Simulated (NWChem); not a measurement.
```csv
,SMILES,formula,geometry optimised at
A,[F][HfH2][F],HfH2F2,PBE0/def2-SVP
B,[SiH3][Si]Cl,"Si2H3Cl, singlet",PBE0/def2-SVP
C,[NH2][GeH2][Br],GeNH4Br,B3LYP/6-31G* (spherical d)
D,[NH2][GeH2][Cl],GeNH4Cl,B3LYP/6-31G* (spherical d)
```

Task: Rank by lowest singlet excitation energy, lowest first, as NWChem gives it at B3LYP/def2-SVPD, TDA; def2 core potentials past Kr. Flexible species stand in one conformer each, which need not be the lowest.

Result: B (1.95 eV), A (4.63 eV), C (5.86 eV), D (6.50 eV)
